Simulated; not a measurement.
Reaction (redistribution): `S[SiH2][SiH2]CCl` + `CS[SiH2][GeH3]` → `CS[SiH2][SiH2]S` + `ClC[SiH2][GeH3]`

Computed with an electronic-structure code on PBE0-D4/def2-TZVP structures; ΔE is electronic, products minus reactants. CBS: MP2 limit from def2 TZ/QZ plus the TZ coupled-cluster correction, frozen cores. DFT in def2-TZVPP. B3LYP here is the variant with VWN-RPA as its local correlation; programs differ in this. For Ge outer-core shells are correlated without core-valence functions, which leaves a few kJ/mol of doubt a bond. Scalar relativity is left out up to krypton. One conformer a species, not always the lowest.

```tsv
level	ΔE (kJ/mol)	difference from CCSD(T)/CBS
B3LYP-D4	-8.7	-0.5
ωB97X-V	-7.5	0.7
ωB97M-V	-9.0	-0.8
PBE0	-4.7	3.5
MP2/def2-TZVPP	-10.0	-1.8
SCS-MP2/def2-TZVPP	-6.1	2.1
CCSD/def2-TZVPP	-4.6	3.6
HF/def2-QZVPP	6.6	14.8
MP2/CBS(def2)	-11.1	-2.9
CCSD/CBS(def2)	-5.8	2.4
CCSD(T)/CBS	-8.2	0
```

Largest T1 diagnostic among the species: 0.012.

In def2-TZVPP, CCSD(T) changes the Hartree–Fock value by −12.9 kJ/mol (the triples alone add −2.4 kJ/mol) and MP2 changes it by −15.8 kJ/mol. The D4 term adds −9.0 kJ/mol with B3LYP and −4.9 kJ/mol with PBE0; it sums over pairs of atoms, weighted by their polarisabilities, and B3LYP, whose exchange is more repulsive, gets the larger term.

CCSD(T)/CBS has its own doubt, a few kJ/mol and more with outer-core shells, so smaller differences from it don't rank the levels.

Wall times of runs on species here (11 to 13 atoms): PBE0-D4/def2-TZVPP single point (4 runs), 2.3 to 10 s each; wB97X-V/def2-TZVPP single point (4 runs), 4.7 to 21 s each; MP2/def2-QZVPP single point (4 runs), 17 to 88 s each; CCSD(T)/def2-TZVPP single point (4 runs), 56 s to 15 min each. They ran on 4 threads of various Arm Neoverse and Intel Xeon processors. The hosts were shared, so the times are rough. The program was a development build.
